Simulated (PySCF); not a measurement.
Level of theory: PBE-D3(BJ)/def2-TZVP // B3LYP-D3(BJ)/def2-TZVP run with PySCF. Gas-phase values, no solvent. One relaxed conformer stands for a flexible species; it need not be the lowest. Excitations are Tamm–Dancoff values on a coarser integration grid. The basis has no diffuse functions, so Rydberg states are missing or too high.

Reference species (SMILES): `[SiH2](C)C=C=[SiH2]` (neutral, multiplicity 1).

| Property | Value |
|---|---|
| T1 excitation (TDA) | 2.47 eV |
| LUMO | -1.97 eV |

Changed species: `CC1=C[Si@@H]1[SiH3]`.

Question: What does the change do to the T1 excitation (TDA) and LUMO?

Answer: the T1 excitation (TDA) increases by 1.95 eV, to 4.42 eV; the LUMO goes up by 0.73 eV, to -1.24 eV.
